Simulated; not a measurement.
Born–Oppenheimer molecular dynamics of CH6BF2N (11 atoms, charge 0, multiplicity 1). It starts from a rough guess of a transition structure, not a stationary point.

The calculation used UKS B3LYP/6-31G.

```
ensemble                      : NVE (velocity Verlet)
time step                     : 0.5 fs
steps asked                   : 150
starting velocities drawn for : 600 K
seed                          : 437859
```

First frame:

```xyz
11
Properties=species:S:1:pos:R:3
B 0.748 -0.468 -0.180
C -1.039 -0.322 -0.654
F 1.577 -0.109 -1.168
F 1.031 -1.616 0.447
H -0.515 0.547 0.312
N 0.578 0.875 1.011
H -1.341 0.545 -1.239
H -1.795 -0.615 0.072
H -1.022 -1.145 -1.373
H 1.105 1.706 0.797
H 0.675 0.603 1.975
```

Question: What does the run give?

Answer: All steps were run.

```json
{"steps done": "150", "time covered": "75 fs", "mean temperature over the second half": "1335 K", "spread of the potential energy over the second half": "26.2 meV per atom", "mean potential energy of the second half above the start": "-78.0 meV per atom"}
```

The conserved energy stayed within 1.8 meV per atom of its start (net change -1 meV per atom), so the integration is sound. The system heated up, since it started high on the potential surface and ran downhill. A run of 0.075 ps of so small a system gives no equilibrium averages. The orbitals stay closed-shell, which can raise the energy where a bond breaks towards radicals; this wasn't checked here. Limits of this set-up: no polarisation functions.

Question: What happens to the structure?

Answer: The step under study would form B1–N6, C2–H5 and break B1–C2, H5–N6. These pairs go: B1–N6 1.80 → 3.17 Å, C2–H5 1.40 → 4.12 Å, B1–C2 1.85 → 1.57 Å, H5–N6 1.34 → 0.98 Å. In the last frame they stand as before the step (other bonds may differ from the relaxed reactants and products). It ends as CH3BF2 + H3N. Pairs count as bonded within 1.25 times the sum of covalent radii (0.12 Å more for H–H). The details hang on the random start.

Question: How do temperature and energy run in time?

Answer: 
| time (fs) | T (K) | potential energy less start (eV) | conserved less start (meV/atom) |
| --- | --- | --- | --- |
| 0.0 | 600 | 0.000 | 0.00 |
| 3.5 | 1271 | -0.787 | -0.65 |
| 7.0 | 1782 | -1.395 | -1.81 |
| 10.5 | 1108 | -0.590 | 0.14 |
| 14.0 | 1416 | -0.950 | -0.06 |
| 17.5 | 1243 | -0.736 | 1.18 |
| 21.0 | 1412 | -0.946 | -0.08 |
| 24.5 | 1350 | -0.873 | -0.07 |
| 28.0 | 1235 | -0.737 | 0.10 |
| 31.5 | 892 | -0.338 | 0.10 |
| 35.0 | 1223 | -0.733 | -0.74 |
| 38.5 | 1227 | -0.744 | -1.38 |
| 42.0 | 762 | -0.185 | 0.33 |
| 45.5 | 1478 | -1.037 | -1.38 |
| 49.0 | 1688 | -1.274 | -0.76 |
| 52.5 | 1175 | -0.665 | 0.33 |
| 56.0 | 1532 | -1.084 | 0.02 |
| 59.5 | 1418 | -0.956 | -0.40 |
| 63.0 | 1139 | -0.625 | 0.15 |
| 66.5 | 1550 | -1.108 | -0.25 |
| 70.0 | 1397 | -0.932 | -0.46 |
| 73.5 | 1270 | -0.780 | -0.04 |

The run took 12 min on 1 thread of Intel(R) Xeon(R) Platinum 8259CL CPU @ 2.50GHz (Skylake/Cascade Lake), with other jobs on the host, peak memory 0.2 GiB.
